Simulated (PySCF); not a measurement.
# Spin-rotation constants: `C=C(CC)c1ccccc1`, C10H12

Geometry:
```json
{"atom": "C1", "x (Å)": "-1.099", "y (Å)": "2.236", "z (Å)": "0.204"}
{"atom": "C2", "x (Å)": "-0.985", "y (Å)": "0.920", "z (Å)": "0.069"}
{"atom": "C3", "x (Å)": "-2.146", "y (Å)": "-0.007", "z (Å)": "0.307"}
{"atom": "C4", "x (Å)": "-1.843", "y (Å)": "-0.998", "z (Å)": "1.431"}
{"atom": "C5", "x (Å)": "0.302", "y (Å)": "0.302", "z (Å)": "-0.298"}
{"atom": "C6", "x (Å)": "1.481", "y (Å)": "0.731", "z (Å)": "0.309"}
{"atom": "C7", "x (Å)": "2.696", "y (Å)": "0.164", "z (Å)": "-0.023"}
{"atom": "C8", "x (Å)": "2.759", "y (Å)": "-0.842", "z (Å)": "-0.973"}
{"atom": "C9", "x (Å)": "1.595", "y (Å)": "-1.277", "z (Å)": "-1.585"}
{"atom": "C10", "x (Å)": "0.378", "y (Å)": "-0.713", "z (Å)": "-1.249"}
{"atom": "H11", "x (Å)": "-2.032", "y (Å)": "2.699", "z (Å)": "0.479"}
{"atom": "H12", "x (Å)": "-0.272", "y (Å)": "2.901", "z (Å)": "0.021"}
{"atom": "H13", "x (Å)": "-3.029", "y (Å)": "0.581", "z (Å)": "0.566"}
{"atom": "H14", "x (Å)": "-2.371", "y (Å)": "-0.561", "z (Å)": "-0.607"}
{"atom": "H15", "x (Å)": "-0.978", "y (Å)": "-1.608", "z (Å)": "1.179"}
{"atom": "H16", "x (Å)": "-1.630", "y (Å)": "-0.464", "z (Å)": "2.354"}
{"atom": "H17", "x (Å)": "-2.694", "y (Å)": "-1.654", "z (Å)": "1.600"}
{"atom": "H18", "x (Å)": "1.434", "y (Å)": "1.504", "z (Å)": "1.062"}
{"atom": "H19", "x (Å)": "3.600", "y (Å)": "0.506", "z (Å)": "0.461"}
{"atom": "H20", "x (Å)": "3.708", "y (Å)": "-1.286", "z (Å)": "-1.234"}
{"atom": "H21", "x (Å)": "1.635", "y (Å)": "-2.061", "z (Å)": "-2.327"}
{"atom": "H22", "x (Å)": "-0.518", "y (Å)": "-1.052", "z (Å)": "-1.747"}
```

Method used: GIAO B3LYP/pcSseg-1 magnetisability, rotational g tensor and spin-rotation constants, non-relativistic, gas phase in PySCF. Geometry: GFN2-xTB.

Problem. Give the nuclear spin-rotation constants along the inertial axes (H = +C I·J) beside the isotropic shieldings.

Solution. Rotational constants 2.4347, 0.9516, 0.8224 GHz. A star marks the isotopologue with that one atom substituted, in its own axes.
```tsv
atom	isotope	Caa (kHz)	Cbb (kHz)	Ccc (kHz)	mean (kHz)	σ (ppm)
H11	1H	0.199	-0.089	-0.093	0.005	26.5
H12	1H	-0.058	0.010	-0.095	-0.047	26.7
H13	1H	0.088	-0.091	-0.094	-0.033	29.4
H14	1H	-0.234	-0.031	-0.032	-0.099	28.9
H15	1H	0.006	-0.091	-0.088	-0.057	30.8
H16	1H	-0.274	-0.052	-0.032	-0.119	31.1
H17	1H	-0.134	-0.030	-0.092	-0.086	30.8
H18	1H	-0.155	0.036	-0.049	-0.056	24.3
H19	1H	-0.089	-0.020	-0.025	-0.044	24.3
H20	1H	0.260	-0.092	-0.081	0.029	24.4
H21	1H	-0.159	0.034	-0.048	-0.058	24.3
H22	1H	-0.104	-0.017	-0.023	-0.048	24.4
C1	13C*	1.017	0.290	0.145	0.484	64.3
C2	13C*	1.331	0.383	0.140	0.618	17.6
C3	13C*	0.413	0.163	0.155	0.244	145.8
C4	13C*	0.387	0.140	0.113	0.213	164.6
C5	13C*	1.215	0.303	0.194	0.571	32.5
C6	13C*	0.869	0.353	0.212	0.478	46.6
C7	13C*	0.965	0.321	0.202	0.496	47.0
C8	13C*	1.200	0.272	0.161	0.544	48.5
```
For the geometry as given, no vibrational averaging.

The PySCF run behind this (22 atoms in its input) needed 56 s of wall time on one thread of Arm Neoverse V1, with a peak memory of 1 GiB. The host was shared with other jobs, which can slow a run.
